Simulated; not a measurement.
`c1sc(-c2sc(-c3sc(-c4sc(-c5scc6c5OCCO6)c5c4OCCO5)c4c3OCCO4)c3c2OCCO3)c2c1OCCO2`, relaxed as a singlet with RKS r2SCAN-D4/def2-SVP, starting from the GFN2-xTB geometry. Force threshold 0.03 eV/Å.

Single mean-field runs in def2-SVP are fitted with def2-universal-jkfit.

Start:

Cartesian coordinates in Å:
```
C 2.483 7.186 4.929
S 2.661 6.884 3.242
C 2.048 5.264 3.411
C 1.933 4.388 2.299
S 1.404 2.738 2.451
C 1.554 2.468 0.734
C 1.264 1.231 0.083
S -0.109 0.227 0.489
C 0.201 -0.838 -0.849
C -0.618 -1.935 -1.210
S -0.340 -2.806 -2.688
C -1.724 -3.833 -2.416
C -2.080 -4.804 -3.399
S -1.561 -4.598 -5.050
C -2.376 -6.024 -5.557
C -3.014 -6.628 -4.518
C -2.830 -5.952 -3.278
O -3.301 -6.445 -2.096
C -3.730 -7.786 -2.214
C -4.565 -7.975 -3.481
O -3.770 -7.761 -4.631
C -2.344 -3.509 -1.227
C -1.720 -2.435 -0.553
O -2.176 -1.917 0.625
C -3.504 -2.320 0.890
C -3.670 -3.820 0.625
O -3.469 -4.112 -0.743
C 1.323 -0.435 -1.541
C 1.927 0.724 -1.016
O 3.077 1.242 -1.537
C 3.321 0.762 -2.843
C 3.133 -0.755 -2.924
O 1.797 -1.108 -2.628
C 1.985 3.615 0.100
C 2.202 4.693 0.983
O 2.592 5.934 0.562
C 2.346 6.106 -0.820
C 2.845 4.894 -1.610
O 2.127 3.732 -1.252
C 1.724 5.007 4.724
C 1.970 6.108 5.586
O 1.711 6.056 6.928
C 0.853 4.979 7.255
C 1.290 3.686 6.562
O 1.222 3.813 5.155
H 2.762 8.131 5.344
H -2.337 -6.340 -6.577
H -4.315 -7.998 -1.318
H -2.859 -8.455 -2.256
H -4.947 -8.993 -3.559
H -5.404 -7.265 -3.467
H -4.198 -1.761 0.247
H -3.697 -2.076 1.935
H -2.947 -4.374 1.239
H -4.681 -4.152 0.860
H 2.636 1.246 -3.551
H 4.349 1.037 -3.080
H 3.813 -1.244 -2.213
H 3.326 -1.122 -3.933
H 2.874 7.012 -1.118
H 1.268 6.233 -0.992
H 2.685 5.032 -2.680
H 3.915 4.747 -1.410
H 0.899 4.875 8.340
H -0.175 5.220 6.951
H 2.316 3.438 6.864
H 0.621 2.866 6.822
```

Question: Estimate the energy that the relaxation releases and the steps that it takes.

Answer: 7.5 kcal/mol, in 19 steps; 2.2 min on 4 threads of AMD EPYC 7R13 on a shared host and a share (37 GiB) of an NVIDIA H100 80GB HBM3. The force fell under the threshold at step 17, but the optimiser went on. No frequencies were taken in this run, so the end may be a saddle point.

Question: Does the start keep its bonding?

Answer: By distances, no bond broke or formed. The bond that changes most is C15–H47, from 1.07 to 1.09 Å (atoms count from 1).

Question: Predict the relaxed structure.

Answer: 
Cartesian coordinates in Å:
```
C 2.308 6.703 5.368
S 2.610 6.666 3.666
C 1.979 5.038 3.505
C 1.934 4.339 2.256
S 1.296 2.714 2.103
C 1.579 2.671 0.374
C 1.231 1.518 -0.405
S -0.210 0.586 -0.045
C 0.094 -0.549 -1.346
C -0.757 -1.665 -1.618
S -0.452 -2.800 -2.919
C -1.895 -3.727 -2.564
C -2.242 -4.890 -3.334
S -1.980 -4.957 -5.063
C -2.583 -6.571 -5.181
C -2.991 -7.035 -3.952
C -2.788 -6.089 -2.897
O -3.059 -6.375 -1.596
C -3.234 -7.771 -1.379
C -4.124 -8.373 -2.448
O -3.508 -8.273 -3.728
C -2.564 -3.177 -1.480
C -1.918 -2.030 -0.946
O -2.412 -1.333 0.113
C -3.782 -1.635 0.368
C -4.017 -3.133 0.309
O -3.747 -3.634 -0.995
C 1.253 -0.181 -2.022
C 1.897 0.968 -1.493
O 3.079 1.426 -1.982
C 3.346 0.920 -3.285
C 3.113 -0.578 -3.340
O 1.745 -0.881 -3.080
C 2.154 3.864 -0.045
C 2.360 4.789 1.013
O 2.900 6.023 0.817
C 2.872 6.414 -0.554
C 3.329 5.273 -1.442
O 2.441 4.166 -1.338
C 1.561 4.582 4.749
C 1.745 5.526 5.803
O 1.399 5.252 7.090
C 0.531 4.126 7.184
C 1.034 2.980 6.327
O 1.026 3.347 4.950
H 2.552 7.581 5.964
H -2.616 -7.098 -6.132
H -3.688 -7.880 -0.383
H -2.250 -8.279 -1.382
H -4.293 -9.444 -2.262
H -5.100 -7.852 -2.457
H -4.420 -1.125 -0.378
H -4.010 -1.238 1.368
H -3.372 -3.645 1.048
H -5.068 -3.370 0.527
H 2.698 1.429 -4.025
H 4.397 1.159 -3.507
H 3.755 -1.085 -2.594
H 3.340 -0.977 -4.339
H 3.541 7.281 -0.648
H 1.845 6.718 -0.833
H 3.330 5.579 -2.498
H 4.352 4.961 -1.157
H 0.504 3.837 8.245
H -0.490 4.410 6.864
H 2.061 2.702 6.634
H 0.381 2.101 6.423
```
Bond lengths: 24 × C–C 1.38 to 1.52 Å; 20 × C–O 1.36 to 1.43 Å; 10 × C–S 1.73 to 1.75 Å; 22 × C–H 1.09 to 1.11 Å.
